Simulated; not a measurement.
Which method gave which barrier?

Saddle point of CH$_{5}$ClOSi, closed shell (SiHCl ([SiH][Cl]) + CH₄O ([CH3][OH]) → CH₅ClOSi ([CH3][O][SiH2][Cl]); bonds formed: Si1–H3; dative contacts that become bonds: Si1–O4; bonds broken: H3–O4), PBE0-D4/def2-TZVP structure:

```
9
angstrom
Si -1.1193 -0.4489 -1.1744
Cl 0.5648 -1.4672 -1.8583
H -0.8830 1.1174 -0.7352
O -0.5538 0.4806 0.2959
C 0.7400 0.4776 0.8997
H -1.9346 -1.5754 -0.6113
H 1.5267 0.5498 0.1461
H 0.8607 -0.4564 1.4519
H 0.7985 1.3223 1.5857
```

Basis: def2-TZVPP, with def2-QZVPP for the basis limit; cores frozen in the correlated methods. Extrapolation: Hartree–Fock as exp(−7.88 √X), correlation as X^−2.97. Four methods, as single points on the PBE0-D4 structures, gave these electronic barriers from the start structure: 18.26, 25.42, 28.46, 40.93 kcal/mol.

Problem. The methods were, in alphabetical order, CCSD(T), HF, PBE0-D4, SPW92. Which gave which? (A judgement: the text doesn't fix the answer.)

Solution. Computed: SPW92 18.26; PBE0-D4 25.42; CCSD(T) 28.46; HF 40.93 kcal/mol. For comparison, CCSD(T) at an estimated basis limit (MP2 extrapolated from triple and quadruple zeta, plus CCSD(T) − MP2 in triple zeta) gives 28.07 kcal/mol.

No T1 diagnostic of these runs exceeds 0.014. The restricted Hartree–Fock reference is unstable towards an unrestricted one at one or more of these structures.

Losses and insertions of silylenes and their heavier kin drive the gas-phase chemistry of silicon and germanium vapour deposition.

Labels in which every atom is bracketed show which atoms are joined, not bond orders.

For scale, one of the runs: CCSD(T)/def2-TZVPP, 216 basis functions (an equivalent command: `dft run in.yaml --threads 4`). Time: 52 s of wall clock on 4 CPU threads; the host was shared. Peak host memory: 3.1 GiB.
